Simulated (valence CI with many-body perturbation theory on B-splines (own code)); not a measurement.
At4+: what the settings do

Computed by valence CI with perturbative core correlation (CI+MBPT): three valence electrons over a frozen Dirac-Fock core [Xe] 4f14 5d10, radial functions for each j: 6 s, 6 p, 5 d, 3 f, 1 g, with the one-electron correlation potential Σ1 (screened to all orders), the two-electron term Σ2, the three-electron term Σ3, Breit, model QED; selected single and double excitations, second order for the rest, scaled by the run's own slope (own B-spline code, finite nucleus).

No measured spectrum was set against this ion. As an estimate, levels hold to about 250 cm⁻¹ or 0.2 % of their energy and the worst to 1 %, as in measured heavy ions of charge 2 to 7; those with d or f electrons hold less well. The list stops below the first excitations out of the core.

The reference run has the lowest level 6s²6p ²P°_1/2 and an ionisation energy of 50.6794 eV. Its largest variational space holds 3606 state functions.

Names give the largest LS component (configuration and term), which can be under half, so a name can repeat, a term be missing and a line seem to break the LS rules; names also repeat where a configuration has a term twice. Letters in brackets count levels of one name in rising energy.

Changed runs:
A. size limit of the variational space 10000 → 3000; second order for the rest on → off; logarithmic knot step 0.27 → 0.2
B. Davidson tolerance 2e-05 → 0.0003
C. correlating orbitals by l 3 3 3 2 1 → 4 4 0 0 0; box radius (bohr) 15.75 → 27.59
D. box radius (bohr) 15.75 → 2.76 (bad on purpose)

Excitation energies of the reference run in cm⁻¹, and shifts in cm⁻¹:

| Level | Reference | A | B | C |
| --- | --- | --- | --- | --- |
| 6s²6p ²P°_3/2 | 36226 | +3.0 | 0 | -150 |
| 6s6p² ⁴P_1/2 | 93670 | +6.0 | 0 | -672 |
| 6s6p² ⁴P_3/2 | 117798 | +8.5 | 0 | -1072 |
| 6s6p² ⁴P_5/2 [a] | 126952 | +9.4 | 0 | -523 |
| 6s6p² ²D_3/2 | 139381 | +10 | 0 | +174 |
| 6s6p² ²P_1/2 | 148379 | +10 | 0 | +640 |
| 6s6p² ⁴P_5/2 [b] | 158050 | +10 | 0 | -489 |
| 6s²6d ²D_3/2 | 166617 | +10 | 0 | -218 |
| 6s²7s ²S_1/2 | 174378 | +6.4 | 0 | -704 |
| 6s²6d ²D_5/2 | 175913 | +12 | 0 | -192 |
| 6s6p² ²S_1/2 | 187471 | +12 | 0 | +563 |
| 6s6p² ²P_3/2 | 188146 | +14 | 0 | +622 |
| Ionisation energy (eV) | 50.6794 | +0.0013 | 0 | -0.1313 |

No effect on these energies: B.

Run D: It gave no result. The program said: "need at least one array to concatenate".

Cost: 5 timed runs behind this (1 unconverged or failed) lasted 39 to 85 s of wall time each (median 66 s), on one thread of AMD EPYC 7R32 (Zen 2). The hosts were shared, so the times are rough.
